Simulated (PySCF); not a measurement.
From one molecule to another.

First species: Norbornene, C7H10.
Geometry (PBE0-D3(BJ)/def2-SVP, Å), atoms numbered from 1 in this order:
```
atom  x, y, z in Å
C1     1.428    0.417   -0.538
C2     0.766    1.401    0.088
C3    -0.379    0.764    0.846
C4    -1.398    0.293   -0.233
C5    -0.634   -0.844   -0.956
C6     0.727   -0.882   -0.201
C7     0.260   -0.579    1.231
H8     2.242    0.522   -1.258
H9     0.929    2.476   -0.015
H10   -0.820    1.363    1.654
H11   -1.690    1.112   -0.905
H12   -2.316   -0.083    0.246
H13   -1.156   -1.808   -0.852
H14   -0.500   -0.658   -2.031
H15    1.307   -1.802   -0.359
H16    1.095   -0.468    1.938
H17   -0.463   -1.314    1.621
```

Second species: B(NHMe2)Cl3, C2H7BCl3N.
Z-matrix (Å and degrees, PBE0-D3(BJ)/def2-SVP geometry), rows numbered from 1:
```
B 
N   1  1.6374
C   2  1.4768  1  113.41
C   2  1.4774  1  113.31  3  -127.82
H   2  1.0251  1  102.21  3   116.08
H   3  1.0952  2  108.88  1    54.90
H   3  1.0967  2  108.08  1   -63.39
H   3  1.0985  2  109.86  1   176.33
H   4  1.0984  2  109.89  1  -175.88
H   4  1.0951  2  108.90  1   -54.47
H   4  1.0969  2  108.09  1    63.82
Cl  1  1.8354  2  105.90  3   -56.93
Cl  1  1.8354  2  105.78  3  -174.79
Cl  1  1.8302  2  106.94  3    64.10
```

Levels: wB97X-D/def2-SVPD for HOMO energy, LUMO energy, HOMO–LUMO gap and static isotropic polarisability; TDDFT wB97X-D/def2-SVPD for lowest singlet excitation; TDA wB97X-D/def2-SVPD for lowest triplet excitation (Tamm–Dancoff); ΔSCF wB97X-D/def2-SVPD for vertical ionisation energy. Geometries: PBE0-D3(BJ)/def2-SVP. Each species is one conformer at its optimised geometry, gas phase, non-relativistic unless stated; the electronic structure was computed with PySCF and density fitting.

Values for the first species:

| Item | Value |
| --- | --- |
| HOMO energy | -8.67 eV |
| LUMO energy | 2.13 eV |
| HOMO–LUMO gap | 10.80 eV |
| Lowest singlet excitation | 6.62 eV |
| Lowest triplet excitation (Tamm–Dancoff) | 4.17 eV |
| Static isotropic polarisability | 74.6 au |
| Vertical ionisation energy | 8.85 eV |

(1) Estimate the same properties for the second species, and the change in each.

Answers

(1) 
```tsv
property	first	second	second less first
HOMO energy	-8.67 eV	-9.87 eV	-1.20 eV
LUMO energy	2.13 eV	1.47 eV	-0.66 eV
HOMO–LUMO gap	10.80 eV	11.34 eV	+0.54 eV
lowest singlet excitation	6.62 eV	7.61 eV	+0.99 eV
lowest triplet excitation (Tamm–Dancoff)	4.17 eV	7.57 eV	+3.40 eV
static isotropic polarisability	74.6 au	87.6 au	+13.0 au
vertical ionisation energy	8.85 eV	10.24 eV	+1.39 eV
```

On the first: In wavenumbers S1 is 53400 cm⁻¹ (1 eV = 8065.54 cm⁻¹). The polarisability is 11.05 Å³ as a volume (1 au = 0.148185 Å³), or 1.43 au for each of the 52 electrons.

On the second: The principal polarisabilities are 83.5, 89.4 and 89.8 au; their mean is the isotropic value. The vertical singlet–triplet gap S1 − T1 is 0.04 eV (TDDFT singlet less Tamm–Dancoff triplet; S1: HOMO→LUMO, weight 0.83; T1: HOMO→LUMO, weight 0.82).

Run times: of two timed runs behind this (TDDFT wB97X-D/def2-SVPD; inputs of 14 to 17 atoms), the shorter took 64 s of wall time and the longer 4.5 min, on one thread of Arm Neoverse V1 (where recorded). Some hosts were shared with other jobs, which can slow a run.
